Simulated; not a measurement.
Species: the technetium ion Tc13+. Configuration: [Ar] 3d10 4s1 4p(1/2: 1, 3/2: 0) (not the ground configuration).

Calculated with a radial shooting solver on a logarithmic mesh with Libxc functionals: Dirac Kohn-Sham, relativistic LDA (MacDonald-Vosko exchange, VWN5 correlation), spin-unpolarised, spherical densities, finite nucleus; Fermi nuclear charge, rms radius 4.4112 fm.

Energy parts (hartree):
| part | energy |
|---|---|
| total | -4218.83400 |
| kinetic | 4373.10925 |
| electron-nucleus | -9882.24710 |
| Hartree | 1400.20561 |
| exchange-correlation | -109.90176 |

Orbitals (lengths in bohr, moments of r in powers of bohr; <r^-3> diverges for s and p1/2):
orbital  occ.  eigenvalue (hartree)  <r^-3>      <r>      <r^4>
1s1/2       2             -772.7975       -  0.03440  6.603e-06
2s1/2       2             -119.1164       -   0.1496   0.001205
2p1/2       2             -110.8404       -   0.1272  0.0007932
2p3/2       4             -106.5224    2584   0.1319  0.0008922
3s1/2       2             -28.79224       -   0.4132    0.05862
3p1/2       2             -25.58280       -   0.4056    0.05901
3p3/2       4             -24.84475   447.9   0.4158    0.06477
3d3/2       4             -19.13257   67.07   0.3894    0.06120
3d5/2       6             -18.98786   63.82   0.3926    0.06299
4s1/2       1             -11.20915       -   0.9314      1.332
4p1/2       1             -10.10698       -   0.9634      1.563
4p3/2       0              -9.93596   104.9   0.9797      1.667

The highest occupied level is 4p1/2 at -275.03 eV. The electron density at the nucleus is 9.903e+04 e/bohr^3. The density falls to 0.001 e/bohr^3 at r = 1.94 bohr. Summed over all electrons, <r^2> = 5.603 bohr^2, which gives a Langevin (diamagnetic) susceptibility term of -4.44 x 10^-6 cm^3/mol.

The calculation behind this took 0.12 s (wall time) on one thread (processor not recorded).
